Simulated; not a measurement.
The numbers below are computed, except where a source is named.
Mt, 109 electrons, occupied as [Rn] 5f14 6d7 7s2 (a chosen configuration; the ground configuration is not known). Code: a radial shooting solver on a logarithmic mesh with Libxc functionals. Model: scalar-relativistic Kohn-Sham, PBE, spin-unpolarised, spherical densities, point nucleus.

Normalised radial functions P(r) = r R(r), r in bohr:

```
   r/bohr * 5p (the largest magnitude, 1.64, reaches the edge; | marks zero)
 0.002579                             |*
 0.003003                             |*
 0.003524                             |*
 0.004135                             | *
 0.004814                             | *
 0.005649                             | *
 0.006577                             |  *
 0.007718                             |   *
 0.008985                             |   *
  0.01054                             |    *
  0.01227                             |     *
   0.0144                             |      *
  0.01677                             |       *
  0.01968                             |       *
  0.02291                             |       *
  0.02688                             |       *
  0.03155                             |      *
  0.03673                             |    *
   0.0431                             | *
  0.05018                            *|
  0.05888                        *    |
  0.06855                    *        |
  0.08044                  *          |
  0.09365                  *          |
   0.1099                     *       |
   0.1279                          *  |
   0.1501                             |    *
   0.1762                             |           *
   0.2051                             |               *
   0.2407                             |              *
   0.2802                             |       *
   0.3288                         *   |
   0.3828              *              |
   0.4492     *                       |
    0.523  *                          |
   0.6137    *                        |
   0.7145          *                  |
   0.8384                 *           |
   0.9761                      *      |
    1.145                          *  |
    1.344                            *|
    1.565                             *
    1.836                             *
    2.138                             *
    2.509                             *
    2.921                             *
    3.427                             *
     3.99                             *
    4.682                             *
    5.451                             *
    6.397                             *
    7.447                             *
    8.739                             *
```

5p: eigenvalue -428.67 eV, 3 radial nodes at r = 0.0473, 0.135, 0.313 bohr, <r> = 0.551 bohr, 90 % of the charge inside 0.780 bohr.

Run time: the run behind this took 0.21 s of wall time on one thread (processor not recorded).
